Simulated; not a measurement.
Reaction (ligand exchange at the Si–N bond): `CO[SiH](N)Br` + CH₃OH → `CO[SiH](Br)OC` + NH₃

Program: an electronic-structure code. Geometries: PBE0-D4/def2-TZVP. ΔE: electronic, gas phase. CCSD(T)/CBS adds triple-zeta CCSD(T) − MP2 to the extrapolated MP2 energy (def2 sets, frozen cores). This one scheme is used for every species. Functionals use def2-TZVPP. B3LYP here is the variant with VWN-RPA as its local correlation; programs differ in this. For Br outer-core shells are correlated without core-valence functions, which leaves a few kJ/mol of doubt a bond. Scalar relativity is left out up to krypton. One conformer a species, not always the lowest.

`CO[SiH](N)Br`:

```xyz
11

C    -0.882    1.528    0.758
O     0.090    0.839    0.002
Si    0.074   -0.767   -0.278
N     1.415   -1.295   -1.160
Br    0.101   -1.799    1.698
H    -0.847    1.227    1.809
H    -1.892    1.347    0.374
H    -0.669    2.596    0.688
H    -1.171   -1.145   -0.983
H     1.449   -1.185   -2.160
H     2.331   -1.346   -0.748
```

CH₃OH:

```xyz
6

C    -0.243    0.208   -0.158
O     0.590   -0.916    0.009
H    -0.796    0.061   -1.086
H     0.327    1.141   -0.245
H    -0.969    0.315    0.658
H     1.090   -0.808    0.821
```

`CO[SiH](Br)OC`:

```xyz
13

C     0.957    0.597    2.396
O     0.803   -0.166    1.219
Si   -0.270    0.124    0.046
Br   -0.018    2.194   -0.744
O     0.043   -0.961   -1.110
C    -0.596   -1.031   -2.366
H     0.029    0.633    2.975
H     1.269    1.619    2.163
H     1.728    0.121    3.003
H    -1.668    0.051    0.526
H    -0.402   -0.130   -2.955
H    -0.196   -1.895   -2.896
H    -1.679   -1.156   -2.258
```

NH₃:

Z-matrix (Å, degrees):
```
N
H 1 1.013
H 1 1.013 2 107.1
H 1 1.013 2 107.1 3 -114.5
```

```tsv
level	ΔE (kJ/mol)
B2PLYP	-45.6
B3LYP	-43.6
MP2/def2-QZVPP	-46.7
CCSD/CBS(def2)	-45.9
```

Problem. What does CCSD(T)/CBS give? (Estimate.)

Solution. The calculation gave: -46.2 kJ/mol. The listed levels differ from it by 0.6, 2.6, -0.5, 0.3 kJ/mol.

Largest T1 diagnostic among the species: 0.010.

The D4 term adds −3.2 kJ/mol with B3LYP and −2.0 kJ/mol with PBE0; it sums over pairs of atoms, weighted by their polarisabilities, and B3LYP, whose exchange is more repulsive, gets the larger term.

CCSD(T)/CBS has its own doubt, a few kJ/mol and more with outer-core shells, so smaller differences from it don't rank the levels.

Wall times of runs on species here (4 to 13 atoms): PBE0-D4/def2-TZVPP single point (4 runs), 0.46 to 7.5 s each on 2 threads, plus one NVIDIA H100 GPU for one of the runs; MP2/def2-QZVPP single point (2 runs), 4.8 to 7 s each on one NVIDIA H100 GPU, with 2 threads; CCSD(T)/def2-TZVPP single point (4 runs), 1.6 to 9 s each on 2 threads, plus one NVIDIA H100 GPU for 2 of the runs; PBE0-D4/def2-TZVP relaxation (4 runs), 2.4 to 49 s each on 2 threads, plus one NVIDIA H100 GPU for 2 of the runs; PBE0-D4/def2-TZVP vibrational analysis (2 runs), 7.5 to 29 s each on 2 threads; CCSD(T)/def2-QZVPP single point (2 runs), 10 to 87 s each on 2 threads. The processor was AMD EPYC 7R13 (where recorded). Some hosts and some GPUs were shared, and the program was a development build.
